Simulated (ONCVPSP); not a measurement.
**Scattering properties, ONCV potential for francium**

```
Element                 : Fr (Z = 87)
Generator               : ONCVPSP 4.0.1
Type                    : optimised norm-conserving Vanderbilt (ONCV)
Functional              : LDA (Perdew-Zunger)
Relativity              : fully relativistic
Frozen core             : [Xe] 4f14 5d10
Valence charge          : 9
Reference configuration : 6s2 6p6 7s1
Partial waves           : 6s+7s: rc 2.45 bohr, ncon 4, nbas 7, qcut 3.8 1/bohr, 2 projectors; 6p: rc 3.25 bohr, ncon 5, nbas 8, qcut 4.2 1/bohr, 2 projectors, debl 0.5 Ha; d scattering state at 0.08 Ha: rc 2.90 bohr, ncon 3, nbas 6, qcut 3.6 1/bohr, 2 projectors, debl 3.1 Ha; f scattering state at 0.19 Ha: rc 3.40 bohr, ncon 4, nbas 8, qcut 3.4 1/bohr, 2 projectors, debl 1.1 Ha
Local potential         : polynomial inside 2.00 bohr (lpopt 4, dvloc0 3 Ha)
Core correction         : Teter function, fcfact 3, rcfact 1.4
```

Open shells are filled in proportion to 2j + 1.

The phase is arctan(r·R′/R) of the radial function R(r), unwrapped; energies in Ha, scanned from -3 to 5 Ha. A pole is an energy at which the radial function vanishes at the test radius. The pseudo phase is shifted by a multiple of π to meet the all-electron one at the reference energy, and phase errors are pseudo minus all-electron; the curves can meet again beyond the range given. Levels narrower than the energy grid can be missing from the lists of poles. n/a: not evaluated, since a narrow level or a reset projector energy made the automatic matching unsafe.

```tsv
channel	radius (bohr)	reference energy (Ha)	poles, all-electron	poles, pseudo	unbroken range about the reference energy with phases within 0.05 rad	phase error 1 Ha above the reference energy (rad)
s	2.48	-0.09	-0.66, 4.00	-0.66, 3.59	below 3.9	-0.007
p3/2	3.31	-0.41	-0.21, 2.20	-0.21, 2.18	below 3.2	-0.000
p1/2	3.31	-0.58	-0.46, 1.84	-0.46, 1.79, 4.24	below 2.5	-0.002
d5/2	2.95	0.08	1.03, 4.50	1.01, 4.37	n/a	n/a
d3/2	2.95	0.08	0.96, 4.37	0.94, 4.28	n/a	n/a
f7/2	3.45	0.19	0.47, 1.91, 4.49	0.48, 1.96	below 2.4	+0.001
f5/2	3.45	0.19	0.46, 1.89, 4.46	0.46, 1.93	below 2.4	+0.001
```

Phases in the f5/2 channel:

| E (Ha) | all-electron | pseudo |
| --- | --- | --- |
| -2.98 | 1.441 | 1.441 |
| -2.54 | 1.430 | 1.429 |
| -2.10 | 1.415 | 1.415 |
| -1.66 | 1.394 | 1.394 |
| -1.22 | 1.364 | 1.364 |
| -0.78 | 1.312 | 1.312 |
| -0.34 | 1.192 | 1.193 |
| 0.10 | 0.371 | 0.372 |
| 0.54 | -1.698 | -1.691 |
| 0.98 | -3.808 | -3.787 |
| 1.42 | -4.564 | -4.563 |
| 1.86 | -4.706 | -4.698 |
| 2.30 | -4.820 | -4.782 |
| 2.74 | -5.158 | -4.884 |
| 3.18 | -7.462 | -5.139 |
| 3.62 | -7.733 | -6.721 |
| 4.06 | -7.810 | -7.538 |
| 4.50 | -7.858 | -7.689 |
| 4.94 | -7.905 | -7.752 |

Timing: the ONCVPSP run behind this took 11 s on one thread (processor not recorded).
